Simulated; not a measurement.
The gradient vanishes at this geometry of [AlBr2]+.

```xyz
3

Al    -1.1321     0.1352     0.2892
Br     0.4759     1.1624    -1.0724
Br     0.6562    -1.2976     0.7832
```
Charge +1, spin multiplicity 3.

A frequency calculation with PBE/def2-TZVP, unrestricted follows. What does it show?

Minimum. Vibrational wavenumbers (cm⁻¹): 106, 303, 373. At this level the state lies 218.9 kJ/mol above the end found at multiplicity 1. At this point <S²> = 2.00.
